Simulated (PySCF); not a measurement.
The vertical singlet excitations below were computed for one of the candidates. Level of theory: PySCF, TDDFT wB97X-D/def2-SVPD, vertical, gas phase, core orbitals frozen in the response. Geometries: PBE0-D3(BJ)/def2-SVP, one conformer each.

```tsv
state	λ (nm)	f
S1	355.1	0.0002
S2	243.4	0.274
S3	205.1	0.069
S4	197.2	0.0055
S5	194.1	0.052
S6	190.5	0.0054
```

Question: Which candidate is it? All have the formula C6H9NS.
A. `C#CCN(C)C(C)=S`
B. `CSc1cccn1C`
C. `CC(C)c1cscn1`

Answer: A. Its S1, at 3.49 eV, is the lowest among the candidates; the nearest of the others has S1 at 5.04 eV. S1 is HOMO→LUMO (98%). S1 has the pattern of n→π* at C=S. At the same level the other candidates give, for their lowest levels:
- `CSc1cccn1C`: 246 nm (f 0.000); 223 nm (f 0.019); 214 nm (f 0.300); 207 nm (f 0.003); 195 nm (f 0.013); HOMO -7.15, LUMO 2.07 eV
- `CC(C)c1cscn1`: 224 nm (f 0.000); 221 nm (f 0.081); 202 nm (f 0.002); 192 nm (f 0.036); 176 nm (f 0.000); HOMO -8.84, LUMO 0.97 eV

Shape of the structure used: `[CH:1]#[C:2][CH2:3][N:4]([CH3:5])[C:6]([CH3:7])=[S:8]`: C2–C3–N4–C5 58°, C3–N4–C6–C7 179°.

Run times: 3 timed runs behind this (TDDFT wB97X-D/def2-SVPD; inputs of 17 atoms) took 80 s to 1.8 min of wall time each, on one thread of Arm Neoverse V1 (where recorded). Some hosts were shared with other jobs.
